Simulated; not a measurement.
`OB[SiH]1SS1` + `C=CS` → `C=CSBO` + `[SiH2]1SS1`  (cleavage of the B–Si bond)

Calculated with an electronic-structure code (gas phase, PBE0-D4/def2-TZVP geometries, no zero-point term in ΔE). CBS: MP2 limit from def2 TZ/QZ plus the TZ coupled-cluster correction, frozen cores. This one scheme is used for every species. Functionals use def2-TZVPP. B3LYP here is the variant with VWN-RPA as its local correlation; programs differ in this. One conformer a species, not always the lowest.

(1) Is it downhill or uphill in electronic energy at CCSD(T)/CBS, and by how much? (Estimate.)

(2) What do these levels give: PBE-D4, PBE0-D4, B3LYP-D4, PBE, r2SCAN, HF/def2-TZVPP, MP2/def2-TZVPP, CCSD/def2-TZVPP, HF/def2-QZVPP, MP2/def2-QZVPP, SCS-MP2/def2-QZVPP, CCSD/CBS(def2)? (Estimate.)

Largest T1 diagnostic among the species: 0.015.

Answers

(1) The program gave: Downhill: ΔE = -77.4 kJ/mol.

(2) The program gave: PBE-D4 -70.0, PBE0-D4 -73.4, B3LYP-D4 -75.5, PBE -69.1, r2SCAN -76.8, HF/def2-TZVPP -79.4, MP2/def2-TZVPP -83.0, CCSD/def2-TZVPP -76.3, HF/def2-QZVPP -79.6, MP2/def2-QZVPP -83.3, SCS-MP2/def2-QZVPP -80.7, CCSD/CBS(def2) -76.7 kJ/mol.

From PBE to PBE0 (25 % exact exchange), in def2-TZVPP and without D4, ΔE moves by −3.7 kJ/mol.

Wall-clock times of runs on species here (5 to 10 atoms): PBE-D4/def2-TZVPP single point (4 runs), 0.7 to 3.4 s each; CCSD(T)/def2-QZVPP single point (2 runs), 5.6 min each. They ran on 2 to 4 threads of various Arm Neoverse and Intel Xeon processors. The hosts were shared, so the times are rough. The program was a development build.
